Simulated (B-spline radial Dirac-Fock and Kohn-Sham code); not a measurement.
Subshell cross sections of Rn⁴⁺, photon energy 6400 eV

System: radon as Rn⁴⁺ in the configuration 1s2 2s2 2p6 3s2 3p6 3d10 4s2 4p6 4d10 4f14 5s2 5p6 5d10 6s2 6p2.

Calculated with a B-spline atomic structure program, using independent-particle photoionisation in a Dirac-Hartree-Slater potential with a Latter tail, all multipoles, thresholds from Dirac-Fock ΔSCF. The asymmetry parameter β is from the dipole term alone. Kinetic energies are from the vacuum level. Open shells are spread statistically over j, without multiplet splitting.

The last column is dσ/dΩ = σ/(4π) · [1 + β P₂(cos θ)] at θ = 90° from the polarisation vector of linearly polarised light.

| subshell | electrons | binding (eV) | kinetic (eV) | σ (kb) | β | dσ/dΩ (kb/sr) |
| --- | --- | --- | --- | --- | --- | --- |
| 3s | 2 | 4536.1 | 1863.9 | 10.0 | 1.85 | 0.0595 |
| 3p1/2 | 2 | 4210.7 | 2189.3 | 14.8 | 1.51 | 0.290 |
| 3p3/2 | 4 | 3589.7 | 2810.3 | 30.9 | 1.59 | 0.511 |
| 3d3/2 | 4 | 3067.6 | 3332.4 | 30.3 | 1.27 | 0.886 |
| 3d5/2 | 6 | 2939.6 | 3460.4 | 40.3 | 1.24 | 1.22 |
| 4s | 2 | 1151.3 | 5248.7 | 3.14 | 1.88 | 0.0154 |
| 4p1/2 | 2 | 1007.6 | 5392.4 | 4.01 | 1.68 | 0.0508 |
| 4p3/2 | 4 | 850.2 | 5549.8 | 7.67 | 1.75 | 0.0771 |
| 4d3/2 | 4 | 617.8 | 5782.2 | 5.80 | 1.39 | 0.140 |
| 4d5/2 | 6 | 588.5 | 5811.5 | 7.66 | 1.29 | 0.217 |
| 4f5/2 | 6 | 282.7 | 6117.3 | 1.30 | 0.91 | 0.0562 |
| 4f7/2 | 8 | 275.9 | 6124.1 | 1.59 | 0.88 | 0.0709 |
| 5s | 2 | 268.0 | 6132.0 | 0.770 | 1.88 | 0.00362 |
| 5p1/2 | 2 | 213.9 | 6186.1 | 0.880 | 1.70 | 0.0105 |
| 5p3/2 | 4 | 181.2 | 6218.8 | 1.62 | 1.77 | 0.0149 |
| 5d3/2 | 4 | 100.5 | 6299.5 | 0.917 | 1.41 | 0.0216 |
| 5d5/2 | 6 | 96.08 | 6303.9 | 1.20 | 1.29 | 0.0339 |
| 6s | 2 | 66.24 | 6333.8 | 0.150 | 1.88 | 0.000701 |
| 6p1/2 | 0.67 | 53.03 | 6347.0 | 0.0498 | 1.70 | 0.000588 |
| 6p3/2 | 1.33 | 47.72 | 6352.3 | 0.0902 | 1.77 | 0.000815 |

Branching ratios of the spin-orbit partners (statistical value in brackets): 3p 2.10 (2.00), 3d 1.33 (1.50), 4p 1.91 (2.00), 4d 1.32 (1.50), 4f 1.22 (1.33), 5p 1.84 (2.00), 5d 1.30 (1.50), 6p 1.81 (2.00).

Run: 5.2 s of CPU time on 1 thread of Intel(R) Xeon(R) 6975P-C (shared host), peak memory 0.46 GiB.
